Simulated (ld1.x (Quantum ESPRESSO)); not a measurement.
# PBE TM dataset for holmium, scalar-relativistic all-electron reference.

Input for ld1.x (Quantum ESPRESSO) 7.5:

```
&input
   title='Ho', zed=67., rel=1, dft='PBE', iswitch=3,
   config='[Xe] 4f11 5d0 6s1.75 6p0.25',
   nld=4, rlderiv=4.00, eminld=-2.0, emaxld=5.0, deld=0.02
 /
 &inputp
   pseudotype=2, tm=.true., lloc=2,
   nlcc=.true., new_core_ps=.true.,
   file_pseudopw='Ho.UPF', file_wfcaegen='ae.wfc', file_wfcncgen='nc.wfc', file_beta='beta', file_chi='chi'
 /
4
6S  1  0   1.75   0.00  2.45  2.45  0.0
6P  2  1   0.25   0.00  3.70  3.70  0.0
4F  4  3  11.00   0.00  0.75  0.75  0.0
5D  3  2   0.00   0.00  3.30  3.30  0.0
 &test
   configts(1)='4f11 5d0 6s1.75 6p0.25'
 /
```

Command:

```bash
ld1.x < Ho.in > Ho.out
```

Resulting log (shortened: banner, matrices, multipoles, cross overlaps and the repeated all-electron block are left out):

```
[... start of the log left out ...]
     s(5S/5S) =  1.000000  <r> =   1.2767  <r2> =    1.8373  r(max) =   1.1420
     s(5P/5P) =  1.000000  <r> =   1.5207  <r2> =    2.6396  r(max) =   1.2941
     s(4D/4D) =  1.000000  <r> =   0.5964  <r2> =    0.4131  r(max) =   0.5261
     s(4F/4F) =  1.000001  <r> =   0.8551  <r2> =    1.0265  r(max) =   0.5261
     s(5D/5D) =  1.000000  <r> =   3.4873  <r2> =   15.8485  r(max) =   2.0809
     s(6S/6S) =  1.000000  <r> =   4.0384  <r2> =   18.6126  r(max) =   3.3882
     s(6P/6P) =  1.000000  <r> =   5.8759  <r2> =   40.0440  r(max) =   4.7484

     ------------------------ End of All-electron run ------------------------

     --------------------- Generating NC pseudopotential ---------------------

      Generating local pot.: lloc=2, matching radius rcloc =   3.3000

      Computing core charge for nlcc:

       r > 0.74 : true rho core
      Core charge pseudized with two Bessel functions
      Integrated core pseudo-charge :  34.78

      Wfc   6S  rcut= 2.448  Using Troullier-Martins method

      Wfc   6P  rcut= 3.745  Using Troullier-Martins method

      Wfc   4F  rcut= 0.756  Using Troullier-Martins method

     ------------------- End of pseudopotential generation -------------------

     Computing logarithmic derivative in   4.01115

 %%%%%%%%%%%%%%%%%%%%%%%%%%%%%%%%%%%%%%%%%%%%%%%%%%%%%%%%%%%%%%%%%%%%%%%%%%%%%%
     Error in routine run_pseudo (1):
     Errors in PS-KS equation
 %%%%%%%%%%%%%%%%%%%%%%%%%%%%%%%%%%%%%%%%%%%%%%%%%%%%%%%%%%%%%%%%%%%%%%%%%%%%%%

     stopping ...
```

The run stopped because the pseudo-atom solver did not find the valence states with the expected number of nodes, which is the usual sign of a ghost state.

The run took about 0.41 s on one core of a shared server CPU.
